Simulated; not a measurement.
C2H9BSi2 can be A, `BC1C[SiH2][SiH2]1`, or B, `BC(=C)[SiH2][SiH3]`.

Program: an electronic-structure code. Geometries: PBE0-D4/def2-TZVP. ΔE: electronic, gas phase. CBS: MP2 limit from def2 TZ/QZ plus the TZ coupled-cluster correction, frozen cores. DFT in def2-TZVPP. B3LYP here is the variant with VWN-RPA as its local correlation; programs differ in this. One conformer a species, not always the lowest.

Which isomer does CCSD(T)/CBS put lower? Give the gap. (Estimate.)

The program gave: A, by 3.4 kcal/mol.

Give E(B) − E(A) in kcal/mol with B2PLYP, PBE-D4, HF/def2-TZVPP, r2SCAN-D4, PBE0-D4, CCSD/def2-TZVPP, B3LYP-D4. (An estimate is asked.)

Computed: B2PLYP -0.1, PBE-D4 7.1, HF/def2-TZVPP -11.3, r2SCAN-D4 5.3, PBE0-D4 8.1, CCSD/def2-TZVPP 1.3, B3LYP-D4 -1.3. The order is the other way round with HF/def2-TZVPP, B3LYP-D4.

Largest T1 diagnostic: 0.013.

From PBE to PBE0 (25 % exact exchange), in def2-TZVPP and without D4, E(B) − E(A) moves by +1.2 kcal/mol. The D4 term adds +1.5 kcal/mol with B3LYP and +0.6 kcal/mol with PBE0; it sums over pairs of atoms, weighted by their polarisabilities, and B3LYP, whose exchange is more repulsive, gets the larger term.

Wall-clock times of runs on species here (14 atoms): PBE-D4/def2-TZVPP single point (2 runs), 3.7 to 4.2 s each; CCSD(T)/def2-TZVPP single point (2 runs), 13 to 17 min each. They ran on 4 threads of Arm Neoverse V1 or Arm Neoverse V2. The hosts were shared with other jobs. The program was a development build.
